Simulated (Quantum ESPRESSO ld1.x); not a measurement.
These are the eigenvalues of the occupied orbitals of an atom or ion with whole-number occupations (eV). Method: scalar-relativistic Kohn-Sham, LDA (Slater exchange, VWN5 correlation), spin-polarised, spherical densities, point nucleus; computed with ld1.x of Quantum ESPRESSO 7.5.

orbital  eigenvalue
1s up       -129130
1s down     -129128
2s up      -27307.3
2s down    -27306.3
2p up      -23044.0
2p down    -23042.6
3s up      -9447.19
3s down    -9445.77
3p up      -8261.14
3p down    -8259.56
3d up      -7326.85
3d down    -7325.41
4s up      -4543.29
4s down    -4538.28
4p up      -4102.40
4p down    -4097.36

Which element is it, and in what charge state? The configuration may be excited. Open shells, if any, are filled with parallel spins first.

Answer. Z = 95, americium, charge +60: Am60+ in [Ar] 3d10 4s2 4p5. The list shows which subshells hold electrons but not how many an open one holds; the 1s level, -4745.4 hartree, gives Z - s = 97.4 by -(Z - s)^2/2, which with screening and relativity narrows Z to a few neighbours, and the depths of the outer levels then fix element, charge and occupations together.

Time and hardware: the run behind this took 0.75 s of wall time on one thread (processor not recorded).
